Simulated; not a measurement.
Reactions of `OCC[SiH2]Cl`.

Computed with an electronic-structure code on PBE0-D4/def2-TZVP structures; ΔE is electronic, products minus reactants. CCSD(T)/CBS is the MP2 limit (def2-TZVPP, def2-QZVPP) plus CCSD(T) − MP2 in def2-TZVPP, frozen cores. This one scheme is used for every species. Functionals use def2-TZVPP. For Ge outer-core shells are correlated without core-valence functions, which leaves a few kJ/mol of doubt a bond. Scalar relativity is left out up to krypton. Each species was taken in one conformer, which may not be the lowest.

| reaction | ωB97M-V (eV) |
| --- | --- |
| `OCC[SiH2]Cl` + `[OH][GeH3]` → `Cl[SiH2][O][GeH3]` + `CCO` | -1.26 |
| `OCC[SiH2]Cl` + `[SiH3]NCS` → `[SiH3]N[SiH2]Cl` + `OCCCS` | -1.08 |
| `OCC[SiH2]Cl` + `C[SiH3]` → `C[SiH2][SiH2]Cl` + `CCO` | 0.06 |
| `OCC[SiH2]Cl` + `CN[SiH3]` → `CN([SiH3])[SiH2]Cl` + `CCO` | -0.76 |

Q: Give the CCSD(T)/CBS values in the same order. (An estimate is asked.)

A: The calculation gave: -1.28, -1.12, 0.01, -0.79 eV.

Largest T1 diagnostic: 0.011, for `[OH][GeH3]`.

Wall-clock times of runs on species here: PBE0-D4/def2-TZVP vibrational analysis (9 runs), 11 s to 7.8 min each. They ran on 2 to 4 threads of various AMD EPYC, Arm Neoverse and Intel Xeon processors (where recorded). Some shared hosts; development build.
